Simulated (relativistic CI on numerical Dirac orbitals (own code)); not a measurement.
# Electric-dipole lines of Fm LXXVI

Calculated at this level of theory: Dirac-Coulomb-Breit CI, separate exchange-only KLI orbitals for each configuration, model QED, unscaled Slater integrals (own radial code, finite nucleus).

Configurations in the expansion (outside the closed core [Ne]): 3s2 3p6 3d7, 3s2 3p5 3d8, 3s2 3p4 3d9, 3s 3p6 3d8, 3p6 3d9, 3s 3p5 3d9, 3s2 3p6 3d6 4s, 3s2 3p6 3d6 4p, 3s2 3p4 3d8 4s, 3s2 3p6 3d6 4d, 3s2 3p5 3d7 4s, 3s2 3p6 3d6 4f, 3s2 3p4 3d8 4p, 3s2 3p5 3d7 4p, 3s2 3p6 3d5 4s2, 3s2 3p6 3d6 5s. Levels of other configurations are missing.

```csv
λ vac (Å),Lower,Upper,A (s⁻¹),log gf,S velocity/length
3.1828,3s2 3p6 3d7 2D_5/2 [3],3s2 3p6 3d6 4p 2F°_7/2 [175],3.65e+13,-0.35,0.98
3.1869,3s2 3p6 3d7 4F_9/2 [1],3s2 3p6 3d6 4p 2H°_11/2 [164],4.56e+13,-0.08,0.97
3.1882,3s2 3p6 3d7 4F_9/2 [1],3s2 3p6 3d6 4p 4F°_9/2 [163],3.98e+13,-0.22,0.99
3.1945,3s2 3p6 3d7 4F_9/2 [1],3s2 3p6 3d6 4p 4D°_7/2 [158],3.41e+13,-0.38,0.99
6.0268,3s2 3p5 3d8 2G°_7/2 [45],3s2 3p4 3d9 2D_5/2 [109],7.23e+13,0.37,0.95
6.0377,3s2 3p6 3d7 4F_5/2 [13],3s2 3p5 3d8 2D°_5/2 [70],2.83e+13,-0.03,0.91
6.0481,3s2 3p6 3d7 2H_9/2 [15],3s2 3p5 3d8 2F°_7/2 [71],4.63e+13,0.31,0.88
6.0828,3s2 3p6 3d7 2G_7/2 [16],3s2 3p5 3d8 2D°_5/2 [70],4.11e+13,0.14,0.88
6.0832,3s2 3p5 3d8 2G°_9/2 [40],3s2 3p4 3d9 2F_7/2 [94],5.71e+13,0.40,0.93
6.0939,3s2 3p6 3d7 4F_9/2 [5],3s2 3p5 3d8 2G°_9/2 [61],2.05e+13,0.06,0.91
6.1038,3s2 3p6 3d7 4P_3/2 [6],3s2 3p5 3d8 2P°_3/2 [62],2.37e+13,-0.28,0.92
6.1091,3s2 3p6 3d7 4F_7/2 [4],3s2 3p5 3d8 4D°_7/2 [60],1.93e+13,-0.06,0.91
6.1091,3s2 3p6 3d7 2D_3/2 [27],3s2 3p5 3d8 2D°_3/2 [80],6.80e+13,0.18,0.93
6.1129,3s2 3p5 3d8 2H°_11/2 [34],3s2 3p4 3d9 2G_9/2 [90],6.70e+13,0.57,0.93
6.1289,3s2 3p6 3d7 2H_11/2 [8],3s2 3p5 3d8 2G°_9/2 [61],4.75e+13,0.43,0.87
6.1329,3s2 3p6 3d7 4F_9/2 [5],3s2 3p5 3d8 4D°_7/2 [60],1.93e+13,-0.06,0.88
6.1340,3s2 3p6 3d7 2F_7/2 [10],3s2 3p5 3d8 2F°_5/2 [63],3.85e+13,0.11,0.89
6.1457,3s2 3p6 3d7 2D_3/2 [12],3s2 3p5 3d8 2P°_1/2 [64],6.23e+13,-0.15,0.91
6.1682,3s2 3p6 3d7 4P_5/2 [7],3s2 3p5 3d8 4D°_7/2 [60],2.32e+13,0.02,0.95
6.1780,3s2 3p6 3d7 2D_5/2 [18],3s2 3p5 3d8 2F°_7/2 [71],2.32e+13,0.03,1.00
6.1815,3s2 3p6 3d7 2H_9/2 [15],3s2 3p5 3d8 2H°_9/2 [69],2.76e+13,0.20,0.90
6.5328,3s2 3p4 3d9 4F_9/2 [50],3s 3p5 3d9 2F°_7/2 [116],5.48e+13,0.45,0.95
6.5701,3s2 3p5 3d8 2F°_7/2 [21],3s 3p6 3d8 4P_5/2 [74],3.76e+13,0.16,0.98
6.5723,3s2 3p5 3d8 4F°_9/2 [22],3s 3p6 3d8 2F_7/2 [75],2.11e+13,0.04,0.94
6.5746,3s2 3p5 3d8 4G°_11/2 [19],3s 3p6 3d8 4F_9/2 [73],4.82e+13,0.49,0.96
6.5936,3s2 3p5 3d8 4G°_9/2 [29],3s 3p6 3d8 4F_7/2 [81],4.08e+13,0.33,0.95
6.6228,3s2 3p5 3d8 2H°_11/2 [34],3s 3p6 3d8 2G_9/2 [84],2.98e+13,0.29,0.93
6.6722,3s2 3p5 3d8 4F°_9/2 [22],3s 3p6 3d8 4F_9/2 [73],2.17e+13,0.16,1.01
6.7139,3s2 3p5 3d8 2F°_7/2 [24],3s 3p6 3d8 2F_7/2 [75],2.07e+13,0.05,0.99
6.7973,3s2 3p4 3d9 4F_9/2 [50],3s 3p5 3d9 4F°_9/2 [110],3.01e+13,0.32,0.99
14.302,3s2 3p6 3d7 4F_9/2 [1],3s2 3p5 3d8 2F°_7/2 [24],7.59e+12,0.27,0.77
14.410,3s2 3p6 3d7 4F_7/2 [4],3s2 3p5 3d8 2D°_5/2 [37],3.78e+12,-0.15,0.78
14.471,3s2 3p6 3d7 4F_9/2 [5],3s2 3p5 3d8 2G°_7/2 [38],6.11e+12,0.19,0.76
14.540,3s2 3p6 3d7 2D_5/2 [3],3s2 3p5 3d8 2P°_3/2 [28],5.59e+12,-0.15,0.81
14.592,3s2 3p6 3d7 2H_11/2 [8],3s2 3p5 3d8 2G°_9/2 [40],6.05e+12,0.29,0.75
14.605,3s2 3p6 3d7 4P_5/2 [7],3s2 3p5 3d8 4S°_3/2 [39],6.09e+12,-0.11,0.82
14.608,3s2 3p5 3d8 2F°_7/2 [24],3s2 3p4 3d9 2D_5/2 [54],9.52e+12,0.26,0.89
14.787,3s2 3p6 3d7 2D_5/2 [3],3s2 3p5 3d8 2D°_5/2 [26],3.84e+12,-0.12,0.86
14.906,3s2 3p6 3d7 2H_9/2 [15],3s2 3p5 3d8 2G°_7/2 [45],4.08e+12,0.04,0.74
14.976,3s2 3p5 3d8 4F°_9/2 [22],3s2 3p4 3d9 4F_9/2 [50],3.77e+12,0.10,0.94
14.989,3s2 3p6 3d7 4F_9/2 [1],3s2 3p5 3d8 4F°_9/2 [22],3.79e+12,0.11,0.81
15.004,3s2 3p6 3d7 2P_3/2 [2],3s2 3p5 3d8 2P°_1/2 [23],4.76e+12,-0.49,0.77
15.137,3s2 3p6 3d7 2H_11/2 [8],3s2 3p5 3d8 2H°_11/2 [34],1.56e+12,-0.19,0.77
15.144,3s2 3p6 3d7 4F_7/2 [4],3s2 3p5 3d8 4F°_7/2 [30],1.70e+12,-0.33,0.80
15.245,3s2 3p6 3d7 2F_7/2 [10],3s2 3p5 3d8 2G°_7/2 [36],2.59e+12,-0.14,0.80
```

Terms are leading LS components. Brackets give the number of a level in order of energy, since labels repeat. The list gives strong lines, with weight on those to low levels, among the lowest 200 of 2739 levels, so that lines to higher ones, which can be the strongest, are missing. Levels whose partners in the same complex of configurations lie outside the list can be far off, and so can their lines. Rates are taken at the computed energies, electric ones in the length gauge. A velocity-to-length ratio far from 1 marks an uncertain rate.

At this charge energies of transitions that change n are usually good to better than 1 %, and those within a shell (Δn = 0) to a few per cent.

LS names give the leading component of a level, which can be under half, so a name can repeat, a term be missing and a line seem to break the LS rules.

Cost: the run behind this took 1.5 s on one thread (processor not recorded).
